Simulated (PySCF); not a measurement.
Two species compared at the same levels of theory.

First species: C3H13NSi4.
Z-matrix (Å and degrees, GFN2-xTB geometry), rows numbered from 1:
```
C 
C   1  1.5228
Si  2  1.9146  1  113.47
Si  3  2.3217  2  109.95  1  -178.83
Si  3  2.3390  2  107.62  1   -52.98
Si  5  2.3247  3  115.74  2   -38.76
C   6  1.8674  5  106.25  3   -24.59
N   7  1.1469  6  176.71  5     2.79
H   1  1.0892  2  111.03  3  -177.90
H   1  1.0884  2  110.65  3   -57.82
H   1  1.0896  2  110.79  3    62.14
H   2  1.0915  1  108.80  3   122.02
H   2  1.0920  1  109.09  3  -122.46
H   3  1.4827  2  104.81  1    61.64
H   4  1.4664  3  109.28  2   174.99
H   4  1.4649  3  114.53  2   -65.87
H   4  1.4613  3  111.45  2    56.48
H   5  1.4739  3  109.64  2  -159.46
H   5  1.4744  3  114.74  2    85.13
H   6  1.4668  5  118.85  3  -139.63
H   6  1.4686  5  116.75  3    89.51
```

Second species: C5H8O3Si.
InChI=1S/C5H8O3Si/c1-7-5-4(9-6)2-3-8-5/h2-3,6H,9H2,1H3

Levels: PBE0/pcSseg-1 for dipole moment, HOMO energy, LUMO energy and HOMO–LUMO gap; GFN2-xTB for rotational constant A and rotational constant C. Geometries: GFN2-xTB. Each species is one conformer at its optimised geometry, gas phase, non-relativistic unless stated. Electronic properties by PySCF.

The conformers computed, where there is a choice (atom-mapped SMILES and torsion angles):
- `[CH3:1][CH2:2][Si@@H:3]([SiH3:4])[SiH2:5][SiH2:6][C:7]#[N:8]`: C1–C2–Si3–Si4 -179°, C2–Si3–Si5–Si6 -39°, Si3–Si5–Si6–C7 -25°
- `[CH3:1][O:2][c:3]1[o:4][cH:5][cH:6][c:7]1[SiH2:8][OH:9]`: C1–O2–C3–O4 0°, C6–C7–Si8–O9 180°, H–O9–Si8–C7 0°

| property | column X | column Y |
| --- | --- | --- |
| dipole moment | 3.18 D | 3.44 D |
| HOMO energy | -8.28 eV | -6.18 eV |
| LUMO energy | -1.18 eV | 0.44 eV |
| HOMO–LUMO gap | 7.10 eV | 6.62 eV |
| rotational constant A | 1.002 GHz | 1.929 GHz |
| rotational constant C | 0.601 GHz | 0.763 GHz |

(1) Which column belongs to which species?

(2) How does each property change from the first species to the second?

## Answers

(1) Column X is the first species and column Y the second. The first has 21 atoms and 94 electrons, the second 17 and 76.

(2) dipole moment +0.26 D; HOMO energy +2.10 eV; LUMO energy +1.62 eV; HOMO–LUMO gap -0.48 eV; rotational constant A +0.927 GHz; rotational constant C +0.162 GHz.

On the first: The dipole equals about 10.6 × 10⁻³⁰ C·m (1 D = 3.33564 × 10⁻³⁰ C·m).

On the second: In atomic units the dipole is 1.35 e·bohr (1 au = 2.5417 D).

Of two timed runs behind this (PBE0/pcSseg-1 NMR shielding; inputs of 17 to 21 atoms), the shorter took 72 s of wall time and the longer 83 s, on one thread of Arm Neoverse N1 or Arm Neoverse V2. The hosts were shared with other jobs, which can slow a run.
